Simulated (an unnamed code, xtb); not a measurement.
**A geometry optimisation of CH3Cl2In with r2SCAN-D4/def2-SVP**

The starting geometry of this gas-phase singlet has its atoms placed at random.

```xyz
7

C    -0.9132   -0.0174   -0.8554
Cl    0.8899   -1.0560   -0.1833
Cl   -1.7009    1.4225   -0.1783
In    0.0571   -0.6146    2.2237
H    -1.3616   -0.1870    0.2377
H     1.5879   -0.1998    0.1722
H    -0.0438    1.6736    0.1548
```

One run relaxed it with r2SCAN-D4/def2-SVP. What is a likely outcome?

It loosens into CHCl2In + H2, which stay close as a complex. Distances that change by over a tenth: Cl3–H5 (1.70 → 2.40 Å), Cl3–H7 (1.71 → 3.85 Å). Contacts that open: Cl2–H6 (1.16 → 3.17 Å). Contacts that close: C1–Cl2 (2.19 → 1.91 Å), Cl3–In4 (3.61 → 2.76 Å), H6–H7 (2.48 → 0.76 Å).

The energy falls by 8.93 eV over 35 steps:

| step | E − E(last) (eV) |
| --- | --- |
| 1 | 8.928 |
| 5 | 3.376 |
| 9 | 1.988 |
| 12 | 0.992 |
| 16 | 0.178 |
| 20 | 0.006 |
| 24 | 0.002 |
| 27 | 0.001 |
| 31 | 0.000 |
| 35 | 0.000 |

Final geometry (Å):

```xyz
7

C    -1.1939   -0.4725   -0.8342
Cl    0.3855   -1.2384   -0.0776
Cl   -1.3769    1.1493    0.1615
In   -1.4319   -0.9294    1.9835
H    -1.9924   -1.1113   -0.3402
H     1.7620    1.5994    0.2467
H     2.3630    2.0243    0.4316
```

From the same start GFN2-xTB reaches the same bonding as this run.

From so rough a start the end depends on the optimiser's path, so another program may land elsewhere. No frequencies were run, so the end isn't proven a minimum. Atoms past krypton carry core potentials, without spin–orbit terms. Run with the unnamed code, 4.7 min on 1 thread of AMD EPYC (Zen 3), on a shared host.
